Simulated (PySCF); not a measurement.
An unknown gives this computed stick spectrum. Level of theory: TDDFT CAM-B3LYP/def2-SVPD, vertical, gas phase, core orbitals frozen in the response (PySCF 2.14.0, density-fitted response routines). Geometries: GFN2-xTB, one conformer each.

| state | ν̃ (cm⁻¹) | f | main configurations (H = HOMO, L = LUMO) |
| --- | --- | --- | --- |
| S1 | 28760 | 0.0045 | H→L (98%) |
| S2 | 33050 | 0.0002 | H→L+1 (98%) |
| S3 | 35840 | 0.0001 | H-2→L (98%) |
| S4 | 38720 | 0.013 | H-1→L (91%) |
| S5 | 39180 | 0.0046 | H-2→L+1 (98%) |
| S6 | 41980 | 0.268 | H-1→L+1 (88%) |
| S7 | 46680 | 0.0000 | H-1→L+2 (79%), H-1→L+8 (8%) |
| S8 | 53750 | 0.022 | H-1→L+3 (86%) |

Question: Which candidate is it?
A. `CSC1=CN=CN=N1`
B. `CSc1ccnnn1`
C. `CCC[SiH2][SiH2]C#N`
D. `C=C/C=C\N([SiH3])[SiH3]`

Answer: B. Its S1 lies at 3.57 eV; the nearest of the others has S1 at 3.31 eV. S1 is HOMO→LUMO (98%). Löwdin shares by element: HOMO (one of a set within 0.03 eV) nitrogen 85%, carbon 5% or more; LUMO nitrogen 51%, carbon 22% or more (atoms not listed hold the other 27%). At the same level the other candidates give, for their lowest levels:
- `CCC[SiH2][SiH2]C#N`: 6.99 eV (f 0.009); 7.08 eV (f 0.040); 7.34 eV (f 0.016); 7.53 eV (f 0.037); 7.59 eV (f 0.095); T1 5.90 eV; HOMO -9.83, LUMO 0.43 eV
- `CSc1cncnn1`: 3.31 eV (f 0.005); 4.20 eV (f 0.000); 4.38 eV (f 0.040); 5.30 eV (f 0.294); 5.53 eV (f 0.000); T1 2.63 eV; HOMO -8.24, LUMO -0.99 eV
- `C=C/C=C\N([SiH3])[SiH3]`: 4.93 eV (f 0.529); 5.39 eV (f 0.006); 6.08 eV (f 0.028); 6.23 eV (f 0.003); 6.36 eV (f 0.007); T1 2.96 eV; HOMO -7.17, LUMO 0.30 eV

Shape of the structure used: `[CH3:1][S:2][c:3]1[cH:4][cH:5][n:6][n:7][n:8]1`: C1–S2–C3–C4 180°.
Triplets come from the Tamm–Dancoff approximation.

Timing: 4 timed runs behind this (TDDFT CAM-B3LYP/def2-SVPD; inputs of 13 to 18 atoms) needed 30 s to 2 min of wall time each, on one thread of Arm Neoverse N1 (where recorded). Some hosts were shared with other jobs, which can slow a run.
